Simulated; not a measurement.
Results of a calculation; reference values are marked as such.
Bk83+, 14 electrons, occupied as [Ne] 3s2 3p2.

Level of theory: scalar-relativistic Kohn-Sham, PBEsol, spin-polarised, spherical densities, finite nucleus; open shells are filled with parallel spins first (spin-orbit coupling, left out, can overturn this in heavy ions); Fermi nuclear charge, rms radius 5.82 fm (estimated from 0.836 A^(1/3) + 0.57 fm) (a radial shooting solver on a logarithmic mesh with Libxc functionals).

Energy parts (hartree):
part                       energy
total                 -22392.2911
kinetic                28534.8545
electron-nucleus      -52280.7124
Hartree                 1571.6612
exchange-correlation    -218.0944

Orbitals (lengths in bohr, moments of r in powers of bohr; r(90%) holds 90 % of the orbital's charge):
orbital  occ.  eigenvalue (hartree)  r(90%)
1s up       1             -5155.285  0.0235
1s down     1             -5154.862  0.0235
2s up       1             -1217.161  0.0819
2s down     1             -1216.837  0.0818
2p up       3             -1046.799  0.0806
2p down     3             -1046.363  0.0806
3s up       1             -490.7089   0.187
3s down     1             -489.2899   0.187
3p up       2             -441.8049   0.193
3p down     0             -440.4023   0.194

The highest occupied level is 3p up at -12022.1 eV. The electron density at the nucleus is 1.05e+07 e/bohr^3 (large components only).

Time and hardware: the calculation behind this took 0.12 s of wall time on one thread (processor not recorded).
